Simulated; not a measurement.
Consider the cleavage of the Si–Si bond: `CS[SiH2][SiH2]S` + `BO` → `BO[SiH2]SC` + `[SiH3]S`.

Program: an electronic-structure code. Geometries: PBE0-D4/def2-TZVP. ΔE: electronic, gas phase. CCSD(T)/CBS adds triple-zeta CCSD(T) − MP2 to the extrapolated MP2 energy (def2 sets, frozen cores). This one scheme is used for every species. Functionals use def2-TZVPP. One conformer a species, not always the lowest.

```json
{"species": "`CS[SiH2][SiH2]S`", "r2SCAN energy (Eh)": "-1418.26688"}
{"species": "`BO`", "r2SCAN energy (Eh)": "-101.89093"}
{"species": "`BO[SiH2]SC`", "r2SCAN energy (Eh)": "-830.11647"}
{"species": "`[SiH3]S`", "r2SCAN energy (Eh)": "-690.07116"}
```

Work out ΔE.

ΔE = (-830.11647) + (-690.07116) − (-1418.26688) − (-101.89093) = -0.02982 Eh = -78.3 kJ/mol. CCSD(T)/CBS gives -82.8 kJ/mol.

Largest T1 diagnostic among the species: 0.014.

The D4 term adds +11.5 kJ/mol with B3LYP and +6.5 kJ/mol with PBE0; it sums over pairs of atoms, weighted by their polarisabilities, and B3LYP, whose exchange is more repulsive, gets the larger term. From PBE to PBE0 (25 % exact exchange), in def2-TZVPP and without D4, ΔE moves by −8.4 kJ/mol. In def2-TZVPP, CCSD(T) changes the Hartree–Fock value by +38.4 kJ/mol (the triples alone add +6.2 kJ/mol) and MP2 changes it by +35.8 kJ/mol.

B3LYP here is the variant with VWN-RPA as its local correlation; programs differ in this.

Wall-clock times of runs on species here (5 to 13 atoms): PBE0-D4/def2-TZVPP single point (4 runs), 0.65 to 10 s each; CCSD(T)/def2-TZVPP single point (4 runs), 2.5 s to 15 min each. They ran on 2 to 4 threads of Arm Neoverse N1 or Intel Xeon at 2.5 GHz (where recorded). Some hosts were shared, so the times are rough. The program was a development build.
